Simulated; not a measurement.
Reactions of `N[Si](Cl)(Cl)Cl`.

Calculated with an electronic-structure code (gas phase, PBE0-D4/def2-TZVP geometries, no zero-point term in ΔE). CCSD(T)/CBS is the MP2 limit (def2-TZVPP, def2-QZVPP) plus CCSD(T) − MP2 in def2-TZVPP, frozen cores. This one scheme is used for every species. def2 core potentials past Kr. For Ga, Ge, Hf, Se outer-core shells are correlated without core-valence functions, which leaves a few kJ/mol of doubt a bond. Scalar relativity is left out up to krypton. One conformer a species, not always the lowest.

**Question.** Order these by ΔE at CCSD(T)/CBS, lowest first. (Estimate.)
A. `N[Si](Cl)(Cl)Cl` + `N=C=O` → `O=C=N[Si](Cl)(Cl)Cl` + NH₃
B. `N[Si](Cl)(Cl)Cl` + `C[NH][GaH][CH2]F` → `CN[Si](Cl)(Cl)Cl` + `[NH2][GaH][CH2]F`
C. `N[Si](Cl)(Cl)Cl` + `N[SiH](Cl)Cl` → `N[SiH](Cl)[Si](N)(Cl)Cl` + Cl₂
D. `N[Si](Cl)(Cl)Cl` + `O=C=[N][Hf]([F])([F])[F]` → `O=C=N[Si](Cl)(Cl)Cl` + `[NH2][Hf]([F])([F])[F]`
E. `N[Si](Cl)(Cl)Cl` + `N[SiH2][O][GeH2][NH2]` → `N[SiH2]O[Si](N)(Cl)Cl` + `[NH2][GeH2][Cl]`
F. `N[Si](Cl)(Cl)Cl` + `N[SiH3]` → `N[SiH2][Si](N)(Cl)Cl` + HCl
G. `N[Si](Cl)(Cl)Cl` + `CNC[SeH]` → `Cl[Si](Cl)(Cl)[SeH]` + `CNCN`

**Answer.** E (-69.5 kJ/mol), A (-25.1 kJ/mol), B (-3.3 kJ/mol), G (+22.3 kJ/mol), D (+44.7 kJ/mol), F (+97.2 kJ/mol), C (+369.1 kJ/mol).

Largest T1 diagnostic: 0.018, for `N=C=O`.

Wall times of runs on species here (2 to 13 atoms): PBE0-D4/def2-TZVPP single point (21 runs), 0.2 to 7 s each on 2 to 8 threads, plus one NVIDIA H100 GPU for 4 of the runs; PBE0-D4/def2-TZVP vibrational analysis (15 runs), 1.5 s to 5.5 min each on 2 to 8 threads. They ran on various AMD EPYC, Arm Neoverse and Intel Xeon processors (where recorded). Some hosts and some GPUs were shared, and the program was a development build.
